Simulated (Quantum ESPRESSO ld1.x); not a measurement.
Values are calculated unless marked as measured or tabulated.
The aim is neutral fermium in [Rn] 5f12 7s2. This ld1.x (Quantum ESPRESSO 7.5) run was made with `OMP_NUM_THREADS=1 ld1.x < ld1.in > ld1.out`. Can the result be used? Name any fault.

```
 &input
    zed=100.0,
    iswitch=1,
    rel=0,
    dft='PBESOL',
    config='[Rn] 5f12 7s2',
    rmax=1000.0,
    prefix='ld1',
    max_out_wfc=37,
    file_charge='ld1.rho',
 /
```

Output (excerpt):

```
     Program LD1 v.7.5 starts

     --------------------------- All-electron run ----------------------------

     atomic number is100.00
     dft =PBESOL   lsd =0 sic =0 latt =0  beta=0.20 tr2=1.0E-14
     Exchange-correlation= PBESOL
                           (   1   4  10   8   0   0   0)
     mesh =2315 r(mesh) = 999.07496 a.u. xmin = -7.00 dx = 0.00800
     1 Ry =  13.60569312 eV

     n l     nl                  e(Ry)          e(Ha)          e(eV)
     1 0     1S 1( 2.00)     -8777.3238     -4388.6619   -119421.5736
     2 0     2S 1( 2.00)     -1547.9790      -773.9895    -21061.3277
     2 1     2P 1( 6.00)     -1502.0793      -751.0397    -20436.8304
     3 0     3S 1( 2.00)      -400.3915      -200.1957     -5447.6034
     3 1     3P 1( 6.00)      -377.4876      -188.7438     -5135.9811
     4 0     4S 1( 2.00)      -104.9364       -52.4682     -1427.7327
     4 1     4P 1( 6.00)       -94.0410       -47.0205     -1279.4930
     3 2     3D 1(10.00)      -334.6473      -167.3237     -4553.1088
     5 0     5S 1( 2.00)       -22.6832       -11.3416      -308.6212
     5 1     5P 1( 6.00)       -18.2366        -9.1183      -248.1220
     4 2     4D 1(10.00)       -73.6261       -36.8131     -1001.7344
     6 0     6S 1( 2.00)        -2.8875        -1.4438       -39.2865
     5 2     5D 1(10.00)       -10.3356        -5.1678      -140.6228
     4 3     4F 1(14.00)       -45.0694       -22.5347      -613.2007
     6 1     6P 1( 6.00)        -1.6969        -0.8484       -23.0874
     5 3     5F 1(12.00)        -1.0315        -0.5158       -14.0349
     7 0     7S 1( 2.00)        -0.2464        -0.1232        -3.3529

     final scf error:  5.2E-15 reached in  34 iterations

     Etot =  -62563.870451 Ry,  -31281.935225 Ha, -851224.821940 eV

     Ekin =   62551.192174 Ry,   31275.596087 Ha,  851052.325196 eV
     Encl = -148503.407792 Ry,  -74251.703896 Ha,-2020491.794132 eV
     Eh   =   24376.568161 Ry,   12188.284080 Ha,  331660.105785 eV
     Exc  =    -988.222994 Ry,    -494.111497 Ha,  -13445.458788 eV
```

Answer. Yes, it can be used (harmless). The line at issue: rmax=1000.0. The energy moves by less than 1e-5 hartree against the default mesh (-31281.935 hartree).

Timing: of two timed runs behind this, the shorter took 1 s of wall time and the longer 1.8 s, on one thread of Intel Xeon at 2.6 GHz. The hosts were shared with other jobs.
